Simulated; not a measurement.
Consider the ligand exchange at the Si–O bond: `C[SiH2]OCO` + `BNC` → `BN(C)[SiH2]C` + `OCO`.

Computed with an electronic-structure code on PBE0-D4/def2-TZVP structures; ΔE is electronic, products minus reactants. CCSD(T)/CBS adds triple-zeta CCSD(T) − MP2 to the extrapolated MP2 energy (def2 sets, frozen cores). This one scheme is used for every species. Functionals use def2-TZVPP. B3LYP here is the variant with VWN-RPA as its local correlation; programs differ in this. One conformer a species, not always the lowest.

`C[SiH2]OCO`:

```xyz
13

C     2.126   -0.408    0.754
Si    0.729   -0.003   -0.400
O    -0.669   -0.101    0.486
C    -1.861    0.506    0.084
O    -2.299    0.062   -1.163
H     3.079   -0.387    0.219
H     1.998   -1.406    1.179
H     2.177    0.310    1.575
H     0.709   -0.964   -1.537
H     0.852    1.377   -0.951
H    -2.597    0.300    0.869
H    -1.730    1.589   -0.023
H    -2.515   -0.873   -1.093
```

`BNC`:

Cartesian coordinates in Å:
```
B 0.858 1.102 -0.179
N 0.105 -0.008 -0.514
C -0.691 -0.819 0.377
H 0.880 1.464 0.963
H 1.467 1.669 -1.040
H 0.085 -0.316 -1.474
H -0.612 -0.417 1.387
H -1.746 -0.817 0.087
H -0.345 -1.857 0.393
```

`BN(C)[SiH2]C`:

Cartesian coordinates in Å:
```
B 0.360 1.724 -1.142
N -0.238 0.614 -0.546
C -1.088 -0.296 -1.305
Si -0.007 0.226 1.152
C 0.936 -1.369 1.362
H 0.171 1.940 -2.307
H 1.053 2.442 -0.480
H -0.661 -1.303 -1.344
H -1.197 0.068 -2.327
H -2.083 -0.372 -0.855
H 0.710 1.357 1.785
H -1.357 0.073 1.767
H 1.060 -1.596 2.425
H 1.929 -1.296 0.912
H 0.412 -2.211 0.903
```

`OCO`:

Cartesian coordinates in Å:
```
O 0.632 -1.028 -0.174
C 0.112 0.152 0.364
O -0.829 0.761 -0.468
H -0.095 -1.649 -0.283
H 0.981 0.794 0.541
H -0.411 -0.025 1.310
H -0.390 0.994 -1.291
```

(1) Is it downhill or uphill in electronic energy at CCSD(T)/CBS, and by how much? (An estimate is asked.)

(2) What do these levels give: PBE-D4, PBE0-D4, ωB97X-V, ωB97M-V, B2PLYP, r2SCAN, B3LYP, HF/def2-TZVPP, SCS-MP2/def2-TZVPP, CCSD(T)/def2-TZVPP, SCS-MP2/def2-QZVPP, MP2/CBS(def2)? (Estimate.)

Largest T1 diagnostic among the species: 0.012.

Answers

(1) The program gave: Uphill: ΔE = +48.9 kJ/mol.

(2) The calculation gave: PBE-D4 47.9, PBE0-D4 48.6, ωB97X-V 52.6, ωB97M-V 51.8, B2PLYP 55.8, r2SCAN 55.1, B3LYP 59.5, HF/def2-TZVPP 64.0, SCS-MP2/def2-TZVPP 51.0, CCSD(T)/def2-TZVPP 49.2, SCS-MP2/def2-QZVPP 50.9, MP2/CBS(def2) 47.5 kJ/mol.

In def2-TZVPP, CCSD(T) changes the Hartree–Fock value by −14.8 kJ/mol (the triples alone add −2.1 kJ/mol) and MP2 changes it by −16.2 kJ/mol. The D4 term adds −6.0 kJ/mol with B3LYP and −3.4 kJ/mol with PBE0; it sums over pairs of atoms, weighted by their polarisabilities, and B3LYP, whose exchange is more repulsive, gets the larger term.

Wall-clock times of runs on species here (7 to 15 atoms): PBE-D4/def2-TZVPP single point (4 runs), 0.9 to 2.8 s each on 2 to 4 threads; CCSD(T)/def2-QZVPP single point, 3.1 s on one NVIDIA H100 GPU, with 2 threads; B97M-V/def2-TZVPP single point (2 runs), 2.5 to 11 s each on 4 threads; wB97M-V/def2-TZVPP single point (4 runs), 3 to 12 s each on 2 to 4 threads; MP2/def2-QZVPP single point (3 runs), 4.6 to 32 s each on 4 threads; PBE0-D4/def2-TZVP vibrational analysis (2 runs), 28 s to 3.4 min each on 4 threads. They ran on AMD EPYC 7R13 or Arm Neoverse V2. The hosts and some GPUs were shared, and the program was a development build.
